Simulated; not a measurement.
The numbers below are computed, except where a source is named.
Isoelectronic series with 9 electrons, each ion in its NIST ground configuration. Level of theory: scalar-relativistic Kohn-Sham, r2SCAN, spin-polarised, spherical densities, finite nucleus; open shells are filled with parallel spins first (spin-orbit coupling, left out, can overturn this in heavy ions); meta-GGA in the generalised Kohn-Sham scheme; Fermi nuclear charge, rms radius of each element as measured or else 0.836 A^(1/3) + 0.57 fm (a radial shooting solver on a logarithmic mesh with Libxc functionals). Total energies (hartree) and mean radii <r> (bohr):

ion    configuration  E (hartree)  2p down    2p up
F       [He] 2s2 2p5    -99.79737    1.126    1.076
Cl8+    [He] 2s2 2p5   -433.71302   0.3877   0.3850
Mn16+   [He] 2s2 2p5  -1012.40969   0.2375   0.2366
As24+   [He] 2s2 2p5  -1841.42651   0.1709   0.1705
Nb32+   [He] 2s2 2p5  -2929.13588   0.1331   0.1328
In40+   [He] 2s2 2p5  -4287.03061   0.1086   0.1085
La48+   [He] 2s2 2p5   -5930.3611  0.09145  0.09132
Ta64+   [He] 2s2 2p5  -10159.2240  0.06877  0.06869
Tl72+   [He] 2s2 2p5  -12805.3193  0.06084  0.06078
Ac80+   [He] 2s2 2p5  -15863.2385  0.05434  0.05429

Estimate the row of Tb56+ ([He] 2s2 2p5).

Answer. E (hartree) -7879.0849; 2p down 0.07867; 2p up 0.07858.

Time and hardware: 11 timed runs behind this took 0.06 to 2.9 s of wall time each (median 0.07 s), on one thread of Arm Neoverse V2. The hosts were shared with other jobs, which can slow a run.
